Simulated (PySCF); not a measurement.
Molecular orbitals of AtO⁺

TPSS at R = 1.949 Å; At def2-SVP with ECP60, O def2-SVP; scalar-relativistic core potentials (PySCF 2.14). State: ³Σ⁻ (triplet), unpaired electrons π ↑↑. Only the outer orbitals are listed, counted within each symmetry, core potentials removing the inner ones.

| spin | orbital | occ. | ε (eV) | on At (%) | main shells (%) |
| --- | --- | --- | --- | --- | --- |
| α | 5σ | 1 | -32.98 | 23 | 73 O s, 19 At s |
| α | 6σ | 1 | -27.40 | 79 | 78 At s, 20 O s |
| α | 7σ | 1 | -17.73 | 34 | 60 O p, 32 At p |
| α | 3π | 1 | -17.16 | 29 | 71 O p, 27 At p |
| α | 3π | 1 | -17.16 | 29 | 71 O p, 27 At p |
| α | 4π | 1 | -14.22 | 74 | 73 At p, 26 O p |
| α | 4π | 1 | -14.22 | 74 | 73 At p, 26 O p |
| α | 8σ | 0 | -10.51 | 74 | 66 At p, 29 O p |
| α | 9σ | 0 | -1.36 | 101 | 96 At s |
| α | 2δ | 0 | 0.27 | 100 | 100 At d |
| β | 5σ | 1 | -31.67 | 32 | 64 O s, 27 At s |
| β | 6σ | 1 | -26.36 | 72 | 70 At s, 28 O s |
| β | 7σ | 1 | -17.11 | 34 | 59 O p, 32 At p |
| β | 3π | 1 | -15.50 | 53 | 51 At p, 47 O p |
| β | 3π | 1 | -15.50 | 53 | 51 At p, 47 O p |
| β | 4π | 0 | -12.61 | 50 | 50 O p, 49 At p |
| β | 4π | 0 | -12.61 | 50 | 50 O p, 49 At p |
| β | 8σ | 0 | -9.95 | 72 | 64 At p, 30 O p |

Task: Which are the highest filled and the lowest empty level, where do they sit, and how wide is the gap?

Result: Highest filled α 4π at -14.22 eV (in %: 73 At p, 26 O p); lowest empty β 4π at -12.61 eV (in %: 50 O p, 49 At p); the gap at TPSS is 1.61 eV. Both belong to one degenerate shell, split only by its one-sided filling, so this is no excitation gap.

The bond order (Mayer) is 1.97. The ⟨S²⟩ is 2.004 and the charge on At (Mulliken, basis-dependent) is 1.17. The charge on At (Löwdin, basis-dependent) is 1.12 and the dipole moment (positive dipole points towards O; it is taken about the centre of mass and depends on that origin) is -1.80 D.

Shares are Mulliken populations and can fall outside 0 to 100 %.

These are scalar-relativistic numbers at best; spin–orbit coupling would shift them, the dissociation energy most. The state is the lowest determinant that a PBE0 search found; another state may lie lower at other levels.
